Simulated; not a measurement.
Program: an electronic-structure code.

input.yaml

```yaml
crystal:
  periodic: [false, false, false]
  atoms:
    - { symbol: Si, position_ang: [-0.041467, -0.133359, 0.182658] }
    - { symbol: C, position_ang: [0.025812, 0.036349, 2.05617] }
    - { symbol: H, position_ang: [-0.981379, 0.167923, 2.484998] }
    - { symbol: H, position_ang: [0.482967, -0.84966, 2.526722] }
    - { symbol: H, position_ang: [0.627993, 0.914433, 2.343053] }
    - { symbol: O, position_ang: [1.542804, 0.085581, -0.456997] }
    - { symbol: H, position_ang: [1.513329, -0.487767, -1.317158] }
    - { symbol: O, position_ang: [-1.170718, 1.082971, -0.293968] }
    - { symbol: H, position_ang: [-1.149267, 1.0369, -1.327447] }
    - { symbol: O, position_ang: [-0.495427, -1.67889, -0.452462] }
    - { symbol: H, position_ang: [-1.447448, -1.822981, -0.077269] }
basis:
  gaussian: { orbitals: STO-3G }
hamiltonian:
  xc: pbe
md:
  timestep: 3.0
  n_steps: 25
  ensemble: nve
  temperature: 500.0
  initial_velocities: maxwell_boltzmann
  seed: 746760
  dt: 0.5
```

Run as:

```bash
$ dft run input.yaml --threads 1 --pin off --max-ram 2048MiB --backend cpu --events-out ev --progress --plain --runs-dir out
```

**Question.** What does the program answer?

**Answer.** The input was rejected before any iteration.

```
Error: YAML parse error: error: line 26 column 3: unknown field `dt`, expected one of timestep, n_steps, ensemble, temperature, temperature_schedule, friction, pressure, stress_2d, fix_cell, beads, quantum_up_to, nose_hoover, initial_velocities, initial_site_velocities, seed, constraints, density_extrapolation, masses
  --> <input>:26:3
   |
24 |   initial_velocities: maxwell_boltzmann
25 |   seed: 746760
26 |   dt: 0.5
   |   ^ unknown field `dt`, expected one of timestep, n_steps, ensemble, temperature, temperature_schedule, friction, pressure, stress_2d, fix_cell, beads, quantum_up_to, nose_hoover, initial_velocities, initial_site_velocities, seed, constraints, density_extrapolation, masses
```

Time and hardware: the PBE/STO-3G dynamics run behind this (11 atoms in its input) lasted 0.02 s of wall time on one thread of Intel Xeon Platinum 8488C (Sapphire Rapids). The host was shared, so the time is rough. The program was a development build.
